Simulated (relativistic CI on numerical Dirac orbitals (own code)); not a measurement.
## No XII: q coefficients and field-shift factors

These numbers are calculated, not measured: Dirac-Coulomb-Breit CI, orbitals from a KLI potential per configuration, derivatives by finite differences, unscaled Slater integrals, QED left out (own radial code, finite nucleus).

Configurations in the expansion (outside the closed core [Xe] 4f14 5d10 6p6): 5f5 6s2, 5f4 6s2 7s, 5f3 6s2 7s2, 5f4 6s 7s2, 5f5 7s2. Levels of other configurations are missing.

With x = (α/α₀)² − 1 an excitation energy changes as ω = ω₀ + qx; K = 2q/ω₀ is the relative enhancement. Terms are leading LS components, so labels can repeat. The field-shift factor is F = δν/δ⟨r²⟩ for the transition from the lowest level.

Lowest level 5f5 6s2 6H°_5/2.

```csv
Level,ω₀ (cm⁻¹),q (cm⁻¹),K,F (GHz/fm²)
5f5 6s2 6H°_7/2,13834.1,19080,2.76,7.28
5f5 6s2 6F°_5/2,19861.5,14830,1.49,6.87
5f5 6s2 6F°_3/2,21403.1,17090,1.6,7.71
5f5 6s2 6F°_1/2,23725.4,20810,1.75,9.08
5f5 6s2 6H°_9/2,23821.6,27510,2.31,11
5f5 6s2 6H°_11/2,30288.6,27920,1.84,12
5f5 6s2 6F°_7/2,31082.3,26440,1.7,11.6
5f5 6s2 4M°_15/2,32299.3,15390,0.953,8.73
5f5 6s2 6H°_13/2,34229.6,24800,1.45,11.6
5f5 6s2 6F°_9/2,39047.9,28320,1.45,13.2
5f5 6s2 6F°_5/2,41835.6,32640,1.56,14.9
5f5 6s2 6F°_11/2,45381.2,29610,1.3,14.4
5f5 6s2 6H°_15/2,45897.4,37520,1.63,16.8
```

At this charge energies of transitions that change n are usually good to better than 1 %, and those within a shell (Δn = 0) to a few per cent. Terms inside the open d or f shell come out 10 to 20 % too wide with unscaled integrals. Levels and lines within the n = 5 or 6 shells can be off by up to 10 % or somewhat more, and those that change n by about 2 %, since core polarisation is missing.
